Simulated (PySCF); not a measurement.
**Computed structure and properties of [Lu(MeCN)]3+**

System: [Lu(MeCN)]3+ (singlet in the valence; each metal's 4f electrons, 14 of them, lie in its core potential, out of spins and levels); start: template (C3v). Method: PySCF 2.14.0, RKS PBE, Lu lcecp-1-SVP with ECP60, N def2-SVP, C def2-SVP, H def2-SVP; non-relativistic Hamiltonian with scalar-relativistic core potentials where named; density fitting; no spin-orbit coupling.

Input of the relaxation:

```python
mol = gto.M(atom='''
Lu     0.00001     0.00000    -0.71627
N     -0.00003    -0.00000     1.72873
C     -0.00005    -0.00000     2.88873
C     -0.00007    -0.00000     4.34873
H     -1.02775     0.00001     4.71202
H      0.51376    -0.89000     4.71204
H      0.51377     0.88999     4.71204''',
    basis={'Lu': 'lcecp-1-SVP', 'N': 'def2-SVP', 'C': 'def2-SVP', 'H': 'def2-SVP'},
    ecp={'Lu': 'lcecp-1-SVP'},
    charge=3, spin=0)
mf = dft.RKS(mol, xc='PBE')
mf.grids.atom_grid = (50, 194)  # f atoms: unpruned, at least (60, 302)
mf = mf.density_fit()  # fitting sets: Lu AutoAux, N def2-universal-JKFIT, C def2-universal-JKFIT, H def2-universal-JKFIT
mf.conv_tol = 1e-08; mf.max_cycle = 55
mf.kernel(dm0)  # dm0: converged density of the start geometry
# quasi-Newton relaxation in Cartesian coordinates to a largest gradient under 0.00045 Eh/bohr, steps kept in the point group
```

Run from Python with OMP_NUM_THREADS=2; the lines above give its settings. Where DIIS fails, smearing, a level shift and second-order steps follow.
It took 36 s on 2 threads of Intel(R) Xeon(R) Platinum 8259CL CPU @ 2.50GHz (Skylake/Cascade Lake), with other jobs on the host, from the converged density of the start.

Course of the relaxation:

| step | energy above end (eV) | largest force component within the symmetry (eV/Å) |
| --- | --- | --- |
| 0 | 0.9473 | 6.727 |
| 1 | 0.4141 | 2.683 |
| 2 | 0.0429 | 2.378 |
| 3 | 0.0040 | 0.529 |
| 4 | 0.0001 | 0.130 |
| 5 | 0.0000 | 0.026 |
| 6 | 0.0000 | 0.003 |

Relaxed geometry (C3v):

```xyz
7

Lu    0.0000    0.0000   -0.4046
N     0.0000    0.0000    1.6638
C    -0.0001    0.0000    2.8700
C    -0.0001    0.0000    4.2649
H    -1.0579    0.0000    4.6639
H     0.5288   -0.9161    4.6640
H     0.5288    0.9161    4.6640
```

```tsv
contact	Å
Lu1–N2 (MeCN)	2.068
```

On the finer grid (75, 302):

```json
{"HOMO": "-23.24 eV", "LUMO": "-19.76 eV", "Dipole about the centre of mass": "8.17 D", "Set of Mulliken populations of Lu1 outside the core potential": "s 2.13, p 6.07, d 0.58, f 0.02", "D3(BJ) dispersion energy (not in the energies)": "-0.148 eV"}
```

| atom | Mulliken (e) | Löwdin (e) | spin (e) |
| --- | --- | --- | --- |
| Lu1 | 2.20 | 2.09 | 0.00 |
| N2 | -0.08 | -0.06 | 0.00 |
| C3 | 0.13 | 0.41 | 0.00 |
| C4 | -0.01 | 0.00 | 0.00 |
| H5 | 0.26 | 0.19 | 0.00 |
| H6 | 0.26 | 0.19 | 0.00 |
| H7 | 0.26 | 0.19 | 0.00 |

The 4f levels lie in the core potential and are missing.

A rough frequency check found all modes real, so this is a minimum.

Taking off one MeCN (charge 0, singlet; the rest: singlet) in vacuum, both parts rigid, costs 8.59 eV; the small basis without counterpoise inflates it. Parting with an electron moved from the ligand to the metal can be far cheaper, even downhill.

Rigid scan of MeCN along the line from its metal:

```json
{"distance to N2 (Å)": "1.77", "energy (eV)": "1.342"}
{"distance to N2 (Å)": "1.87", "energy (eV)": "0.511"}
{"distance to N2 (Å)": "1.97", "energy (eV)": "0.110"}
{"distance to N2 (Å)": "2.07", "energy (eV)": "0.000"}
{"distance to N2 (Å)": "2.17", "energy (eV)": "0.082"}
{"distance to N2 (Å)": "2.27", "energy (eV)": "0.286"}
{"distance to N2 (Å)": "2.47", "energy (eV)": "0.878"}
```

One start shape was tried, so this needn't be the lowest isomer.

An lcecp potential fixes the number of 4f electrons, so in runs with it no electron can move into or out of that shell.
